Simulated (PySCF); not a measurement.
Compound: Cu(CNMe)Me, C₃H₆CuN (singlet state).
Bonds: Cu1–C2, Cu1–C8, C2–N3, N3–C4. Hydrogens: H5, H6, H7 on C4; H9, H10, H11 on C8.

Computed by this run: PBE0-D3(BJ)/def2-SVP geometry optimisation, gas phase (PySCF 2.14.0); density fitting, grid level 1; the optimiser is geomeTRIC in internal coordinates, started from a GFN2-xTB structure with every atom displaced at random (about 0.03 Å).

Step 2: E = -49316.8422 eV
```
atom  x, y, z in Å  |  force x, y, z in eV/Å
Cu1     0.0559   -0.0432   -1.3312   -0.013   0.126  -0.192
C2      0.0155   -0.0232    0.5063   -0.090  -0.096   0.327
N3     -0.0448   -0.0221    1.6733    0.175   0.041  -0.139
C4      0.0003   -0.0051    3.0785   -0.128  -0.016  -0.029
H5     -0.5304    0.8789    3.4605    0.066   0.049   0.004
H6      1.0483    0.0146    3.4145   -0.060   0.012   0.035
H7     -0.4980   -0.8986    3.4812    0.052  -0.048  -0.001
C8      0.0287    0.0026   -3.2581   -0.039  -0.093   0.071
H9     -1.0150   -0.0079   -3.6213    0.009   0.017  -0.048
H10     0.5256   -0.8837   -3.6929    0.020   0.052  -0.038
H11     0.5118    0.9022   -3.6800    0.008  -0.044   0.013
```

Step 3: E = -49316.8504 eV
```
atom  x, y, z in Å  |  force x, y, z in eV/Å
Cu1     0.0479   -0.0265   -1.3393   -0.001   0.035   0.012
C2      0.0266   -0.0236    0.5129   -0.073  -0.033   0.060
N3     -0.0222   -0.0219    1.6793    0.115   0.023  -0.028
C4     -0.0053   -0.0070    3.0847    0.080   0.004   0.019
H5     -0.5269    0.8853    3.4598   -0.031  -0.012  -0.003
H6      1.0358    0.0153    3.4450   -0.061  -0.007  -0.026
H7     -0.4971   -0.9079    3.4786   -0.027   0.007   0.001
C8      0.0195   -0.0025   -3.2624    0.010  -0.021  -0.034
H9     -1.0179   -0.0092   -3.6430    0.006   0.008  -0.026
H10     0.5262   -0.8809   -3.7018   -0.004   0.004   0.008
H11     0.5114    0.8935   -3.6829   -0.015  -0.008   0.018
```

Question: Estimate the geometry and energy of step 4. (The exact step hangs on the optimiser's Hessian estimate; all steps are aligned on step 3, rigid shifts and turns removed.)

Answer: E = -49316.8520 eV, largest force 0.084 eV/Å
```
atom  x, y, z in Å  |  force x, y, z in eV/Å
Cu1     0.0407   -0.0187   -1.3402    0.000   0.003   0.034
C2      0.0290   -0.0216    0.5159   -0.057  -0.008  -0.027
N3     -0.0095   -0.0198    1.6821    0.082   0.011  -0.006
C4     -0.0038   -0.0078    3.0872    0.061   0.004   0.025
H5     -0.5282    0.8844    3.4587   -0.033  -0.017   0.001
H6      1.0330    0.0139    3.4566   -0.027  -0.006  -0.018
H7     -0.4986   -0.9099    3.4748   -0.028   0.014   0.002
C8      0.0157   -0.0046   -3.2647    0.006   0.001  -0.027
H9     -1.0176   -0.0100   -3.6567    0.003   0.001  -0.009
H10     0.5266   -0.8820   -3.7003   -0.003  -0.006   0.014
H11     0.5108    0.8906   -3.6825   -0.005   0.005   0.010
```

The energy changes by -0.0016 eV. The first-order estimate −F·Δx gives -0.0022 eV and the mean of the old and new forces, exact on a quadratic surface, -0.0017 eV. The step makes an angle of 66° with the force vector and moves no atom by more than 0.014 Å.

What follows is the cost of the whole optimisation. Time: 46 s wall; peak memory 0.48 GiB. Hardware: Arm Neoverse V2, one thread, no GPU, shared host with 192 logical CPUs at a one-minute load of 78.
